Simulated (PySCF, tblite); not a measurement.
Isomers of C8H11P. Level: GFN2-xTB in tblite, geometry and Hessian alike; calculated harmonic values, unscaled, isolated species. The method is semi-empirical: single wavenumbers can be off by several per cent or more. Modes of hydrogen on phosphorus can be 10 to 20 % off. One conformer each.

Electronic energies: PBE0-D3(BJ)/def2-SVP at its own geometries (PySCF, gas phase).

```
           SMILES  electronic energy, lowest = 0 (kcal/mol)
C=Cc1c[pH]c(C)c1C                                      27.3
    C#CCP1CCC=C1C                                      51.3
    CC(C)c1ccccp1                                       0.0
```

How do GFN2-xTB zero-point energies change the relative energies?

| SMILES | ZPE (kcal/mol) | of it from modes above 1550 cm⁻¹ | electronic (kcal/mol) | with ZPE, lowest = 0 (kcal/mol) | lowest mode (cm⁻¹) | rings |
| --- | --- | --- | --- | --- | --- | --- |
| CC(C)c1ccccp1 | 103.6 | 49.8 | 0.0 | 0.0 | 28 | 1 |
| C=Cc1c[pH]c(C)c1C | 100.1 | 51.5 | 27.3 | 23.8 | 55 | 1 |
| C#CCP1CCC=C1C | 100.8 | 53.1 | 51.3 | 48.5 | 49 | 1 |

The zero-point energies span 3.5 kcal/mol, from `C=Cc1c[pH]c(C)c1C` to `CC(C)c1ccccp1`. The order is unchanged.

And how do the electronic energies of GFN2-xTB itself compare?

`CC(C)c1ccccp1` 0.0; `C=Cc1c[pH]c(C)c1C` 22.4; `C#CCP1CCC=C1C` 40.5 kcal/mol, lowest = 0. Against the energies above, taken from the same isomer `CC(C)c1ccccp1`, the largest difference is 10.8 kcal/mol. The two levels were optimised apart and needn't hold the same conformer.

Wall-clock times with 20 atoms in the input: PBE0-D3(BJ)/def2-SVP geometry optimisation in PySCF (3 runs), 1.7 to 2.9 min each. They ran on one thread of Arm Neoverse V1 or Arm Neoverse V2. The hosts were shared, so the times are rough.
